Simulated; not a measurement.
Zero-point energy: LDA/6-31G* against CCSD(T) for 6 period-4 main-group species (kcal/mol; each level at its own relaxed geometries; where no basis is named, def2-TZVP; correlated levels with the program's default frozen cores; DFT functionals carry a dispersion term only where D3 is named; B3LYP without a tag has the VWN-RPA local term).

| species | quantity | LDA/6-31G* |
|---|---|---|
| [GaHCl]+, singlet | harmonic zero-point energy | 4.82 |
| GeH2, singlet | harmonic zero-point energy | 6.61 |
| GeF2, singlet | harmonic zero-point energy | 2.35 |
| [GeHO]+, singlet | harmonic zero-point energy | 7.06 |
| [GaH2]+, singlet | harmonic zero-point energy | 7.56 |
| hydrogen selenide, singlet | harmonic zero-point energy | 8.29 |

In which direction, and by how much, should these LDA/6-31G* values differ from CCSD(T)?

Over these rows LDA/6-31G* lies above CCSD(T) in 0 and below it in 6. Mean signed difference -0.28 kcal/mol (median -0.32), mean absolute 0.28 kcal/mol. Range: -0.46 ([GaH2]+, singlet) to -0.02 (GeF2, singlet); the mean absolute value is 4.4 % of the mean CCSD(T) value.

```tsv
species	quantity	LDA/6-31G*	B3LYP/6-31G*	CCSD(T)	LDA/6-31G* − CCSD(T)
[GaHCl]+, singlet	harmonic zero-point energy	4.82	4.88	5.15	-0.33
GeH2, singlet	harmonic zero-point energy	6.61	6.73	6.98	-0.37
GeF2, singlet	harmonic zero-point energy	2.35	2.33	2.37	-0.02
[GeHO]+, singlet	harmonic zero-point energy	7.06	6.90	7.24	-0.18
[GaH2]+, singlet	harmonic zero-point energy	7.56	7.73	8.02	-0.46
hydrogen selenide, singlet	harmonic zero-point energy	8.29	8.46	8.59	-0.30
```

CCSD(T) is a level with limits of its own, so these are differences from it and not errors. Atoms up to krypton are treated without relativity. How the rows were picked: each rests on the lowest structure that CCSD(T) found for a species, here main-group singlets alone, and only if it has the bonds drawn (isomer and cluster sets apart). 6 such values of this class stand on points that pass the checks (modes over 15 cm⁻¹, clear bonding, no singlet with degenerate open orbitals and, where defined, T1 under 0.022 for singlets or 0.03 for open shells and <S²> within 0.1 of the pure value); d metals and atoms beyond krypton are not taken. For 6 of them LDA/6-31G* reaches like points (same bonds, angles within 12°, torsions within 30°, angle sums at three-coordinate atoms within 8°) that pass too. All of them are shown. Differences are taken before rounding.

GeH2, singlet: The log notes that the restricted HF determinant, a minimum among restricted ones, is lowered by spin polarisation, as is common in HF with low-lying triplets, stretched bonds or diradicals.
